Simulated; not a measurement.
XC4 (charge +1): gap (eV) at several levels, gas phase, relaxed structures. Clusters are the lowest isomers that short searches found in that spin, judged at the geometry's level. Core potentials for Y in the def2 sets, no spin–orbit coupling. HOMO and LUMO are taken over both spins. The structures are stationary points that may keep the symmetry of their start. Remarks come from the PBE and PBE0 runs and from stability tests at other levels; not every state was tested.

```tsv
species	state	geometry	PBE-D4/def2-SVP	PBE-D4/def2-TZVP	r2SCAN-D4/def2-TZVP	PBE0-D4/def2-SVP	PBE0-D4/def2-TZVP	remarks
MgC4⁺	doublet	PBE0-D4/def2-SVP	0.47	0.46	1.33	2.15	2.17	spin-contaminated (⟨S²⟩ up to 0.84)
YC4⁺	singlet	B3LYP-D4/def2-SVP	3.02	3.06	3.56	4.89	4.91	restricted SCF unstable in HF
GeC4⁺	doublet	B3LYP-D4/def2-SVP	0.88	0.77	2.02	3.44	3.30	spin-contaminated (⟨S²⟩ up to 0.89)
```

Over the 3 species that have every level, the mean is 1.46 at PBE-D4/def2-SVP, 1.43 at PBE-D4/def2-TZVP, 2.30 at r2SCAN-D4/def2-TZVP, 3.49 at PBE0-D4/def2-SVP, 3.46 at PBE0-D4/def2-TZVP. Orbital gaps grow with the share of exact exchange and aren't one observable across functionals.

Run times: 24 timed runs behind this (inputs of 5 atoms) needed 0.7 to 43 s of wall time each (median 3.1 s), on 4 threads of various Arm Neoverse and Intel Xeon processors. The hosts were shared, and the program was a development build.
